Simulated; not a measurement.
The gradient vanishes at this geometry of Cl2H2Si2 (point group C1).

```xyz
6

Si     1.3578     0.1383    -1.1250
Si    -0.6223    -0.4732     0.0182
Cl    -0.7209     1.6317    -0.3370
Cl     2.4966     0.4284     0.6140
H     -0.7054    -0.6714     1.4785
H     -1.8058    -1.0539    -0.6488
```
Charge 0, spin multiplicity 1.

Problem. A frequency calculation with frozen-core MP2/def2-TZVP, restricted as run follows. What does it show?

Solution. Minimum. Vibrational wavenumbers (cm⁻¹): 75, 125, 141, 402, 471, 486, 517, 629, 748, 964, 2287, 2310.
